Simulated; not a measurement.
Species: Fr29+. Configuration: [Kr] 4d10 4f12.

All-electron calculation, scalar-relativistic Kohn-Sham, PBEsol, spin-polarised, spherical densities, finite nucleus; open shells are filled with parallel spins first (spin-orbit coupling, left out, can overturn this in heavy ions); Fermi nuclear charge, rms radius 5.6951 fm. Program: a radial shooting solver on a logarithmic mesh with Libxc functionals.

Energy parts (Ry):
| part | energy |
|---|---|
| total | -47704.9459 |
| kinetic | 54965.0945 |
| electron-nucleus | -116075.2795 |
| Hartree | 14182.0678 |
| exchange-correlation | -776.8286 |

Orbitals (lengths in bohr, moments of r in powers of bohr):
orbital,occ.,eigenvalue (Ry),<r^4>
1s down,1,-7508.477,2.627e-07
1s up,1,-7508.477,2.627e-07
2s up,1,-1425.889,0.00003689
2s down,1,-1425.881,0.00003688
2p up,3,-1216.043,0.00003189
2p down,3,-1216.036,0.00003189
3s up,1,-398.6054,0.001302
3s down,1,-398.4375,0.001301
3p up,3,-339.3751,0.001492
3p down,3,-339.2010,0.001490
3d up,5,-283.5482,0.001142
3d down,5,-283.4130,0.001140
4s up,1,-141.2645,0.02558
4s down,1,-141.0148,0.02561
4p up,3,-121.4608,0.03359
4p down,3,-121.2250,0.03365
4d up,5,-100.1358,0.04024
4d down,5,-99.90358,0.04036
4f up,7,-77.27489,0.04132
4f down,5,-77.01692,0.04159

The highest occupied level is 4f down at -1047.9 eV. Summed over all electrons, <r^2> = 5.233 bohr^2, which gives a Langevin (diamagnetic) susceptibility term of -4.14 x 10^-6 cm^3/mol. Spin moment in Bohr magnetons: 2. The spin density at the nucleus is -24.24 e/bohr^3 (1s 0.06, 2s -5.24, 3s -42.02, 4s 22.96). The density falls to 0.001 e/bohr^3 at r = 1.19 bohr. For comparison, the ionisation energy in NIST's Atomic Spectra Database is 1040 eV (theoretical). In exact Kohn-Sham theory the highest level is minus the ionisation energy, but local and semilocal functionals leave it too shallow, through self-interaction and a potential that decays too fast; potentials with the right tail come closer.

The run behind this took 0.22 s of wall time on one thread (processor not recorded).
